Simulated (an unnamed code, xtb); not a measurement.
## C2H9GeNSi2: 5 structures ranked

5 gas-phase structures of C2H9GeNSi2, from a drawn sample of its isomers (lower ones may exist). Each was relaxed with GFN2-xTB; where two conformers were screened, the lower at r2SCAN-D4/def2-SVP is listed:

A. `N#CC[Si@@H]([SiH3])[GeH3]`, a singlet
B. `N#C[C]([SiH3])([SiH3])[GeH3]`, a singlet
C. `C=[C]1[SiH2][N]([SiH3])[GeH2]1`, a singlet
D. `N#CC[SiH2][SiH2][GeH3]`, a singlet
E. `C[Si@@H](C#N)[GeH2][SiH3]`, a singlet

Which do you expect lowest at r2SCAN-D4/def2-SVP, and how would the others follow?

Calculated order at r2SCAN-D4/def2-SVP: C (0.0), E (1.7), D (16.5), A (16.8), B (22.1) kcal/mol. Less than 1 kcal/mol parts D and A, so the order within that pair means little.

Energies above the lowest of each column, in kcal/mol; the last columns are at B3LYP/def2-SVP geometries and were run for some of them only (a dash: not run or not comparable):

| structure | GFN2-xTB | HF/STO-3G | r2SCAN-D4/def2-SVP | B3LYP/def2-SVP | CCSD(T)/def2-SVP + ΔMP2/def2-TZVPP |
| --- | --- | --- | --- | --- | --- |
| C | 0.0 | 34.0 | 0.0 | 1.2 | 0.0 |
| E | 23.2 | 0.0 | 1.7 | 0.0 | 3.9 |
| D | 25.5 | 21.0 | 16.5 | 14.1 | 21.5 |
| A | 25.8 | 21.9 | 16.8 | 14.9 | – |
| B | 21.6 | 35.1 | 22.1 | – | – |

CCSD(T)/def2-SVP + ΔMP2/def2-TZVPP puts C lowest of those it was run on; HF/STO-3G picks E, B3LYP/def2-SVP picks E. Flexible structures stand in one conformer each, not always the lowest. C keeps a small imaginary mode. Frequencies (GFN2-xTB) were run for C, D, E alone. The ΔMP2 step shifts differences by up to 8.8 kcal/mol, which makes them less sure. ΔMP2 is the change of the MP2 energy from the smaller to the larger basis.

Over these structures GFN2-xTB departs from r2SCAN-D4/def2-SVP by 6.4 kcal/mol on average once a common shift is removed. The r2SCAN-D4/def2-SVP energy: about 2.5 s on a shared host (unnamed code, xtb 6.7.1).

Hardware used for the timed runs behind this: 4 threads of Arm Neoverse V1. The machines were shared, and the unnamed code was a development build.
